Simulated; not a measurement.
Valence configurations of Ac I (all share [Rn]). Calculated with a radial shooting solver on a logarithmic mesh with Libxc functionals: scalar-relativistic Kohn-Sham, PBE, spin-polarised, spherical densities, finite nucleus; open shells are filled with parallel spins first (spin-orbit coupling, left out, can overturn this in heavy ions); Fermi nuclear charge, rms radius 5.6697 fm. Energies are relative to 6d1 7s2; eigenvalues in eV for spin up.

valence          E (eV)  moment (Bohr magnetons)   e(6d)   e(7p)   e(7s)
6d1 7s2           0.000                        1  -2.446       -  -4.108
6d1 7s1 7p1       2.138                        3  -3.513  -2.026  -5.091
6d2 7s1           0.899                        3  -2.219       -  -4.033
7s2 7p1           1.412                        1       -  -2.136  -5.202
6d0.5 7s2 7p0.5   0.646                        1  -3.133  -1.721  -4.674
6d2 7p1           3.736                        3  -3.079  -1.832       -

NIST lists [Rn] 6d1 7s2 as the ground configuration; this level of theory agrees among the configurations tried. The energies are those of spherical high-spin densities, not of single terms. No valid solution was reached for [Rn] 5f1 7s2; [Rn] 5f2 6d1; [Rn] 5f1 6d1 7s1; [Rn] 5f0.5 6d1 7s1.5.

Timing: 10 timed runs behind this (4 unconverged or failed) lasted 0.34 to 4.3 s of wall time each (median 0.36 s), on one thread (processor not recorded).
